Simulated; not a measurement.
All-electron atom: Mt in [Rn] 5f14 6d7 7s1.5 7p0.5 (fractional occupations, a model configuration). All-electron calculation, scalar-relativistic Kohn-Sham, BLYP, spin-polarised, spherical densities, finite nucleus; open shells are filled with parallel spins first (spin-orbit coupling, left out, can overturn this in heavy ions); Fermi nuclear charge, rms radius 6.02 fm (estimated from 0.836 A^(1/3) + 0.57 fm). Program: a radial shooting solver on a logarithmic mesh with Libxc functionals.

Local quantities along the radius. ELF = 1/(1 + alpha^2) is the electron localisation function; alpha = (tau - tau_W)/tau_unif compares the Pauli kinetic energy density with that of the uniform gas (summed over spins); r v_xc is r times the local exchange-correlation potential of spin up (hartree bohr); -r V(r) is the screened charge that the Kohn-Sham potential of spin up presents (atomic units). tau is taken from the large components.

r (bohr)    ELF    alpha   r v_xc  -r V(r)
0.001246  1.000  0.02204  -0.2319    108.0
0.001743  0.999  0.03081  -0.2733    107.5
0.002419  0.998  0.04605  -0.3202    106.9
0.003359  0.994  0.07582  -0.3713    106.1
0.0047    0.980   0.1434  -0.4230    105.0
0.006524  0.914   0.3058  -0.4661    103.6
0.00913   0.661   0.7166  -0.4977    101.7
0.01267   0.364    1.321  -0.5242    99.25
0.01759   0.400    1.225  -0.5974    96.14
0.02462   0.675   0.6944  -0.7553    92.14
0.03418   0.741   0.5910  -0.8688    87.23
0.04782   0.465    1.073  -0.8915    81.08
0.06639   0.399    1.228  -0.9705    73.96
0.09216   0.685   0.6786   -1.207    65.82
0.129     0.488    1.024   -1.213    56.51
0.179     0.424    1.167   -1.284    46.90
0.2505    0.705   0.6467   -1.519    37.11
0.3478    0.350    1.364   -1.305    28.21
0.4828    0.541   0.9219   -1.419    20.30
0.6756    0.588   0.8377   -1.473    13.28
0.9378    0.450    1.105   -1.328    8.218
1.312     0.522   0.9562   -1.254    4.821
1.822     0.451    1.104   -1.136    2.778
2.529     0.404    1.214  -0.9792    1.609
3.539     0.276    1.621  -0.7610   0.9499
4.912     0.093    3.124  -0.5599   0.6087
6.874     0.041    4.861  -0.3802   0.3900
9.543     0.015    8.188  -0.2710   0.2723
13.25     0.001    30.48  -0.1906   0.1907

On this mesh the ELF has minima near r = 0.015, 0.056, 0.15, 0.41, 0.94 bohr, which separate the shells, and maxima near 0.029 (0.75), 0.092 (0.68), 0.25 (0.71), 0.57 (0.65), 1.3 (0.52).

Timing: the run behind this needed 0.44 s of wall time on one thread (processor not recorded).
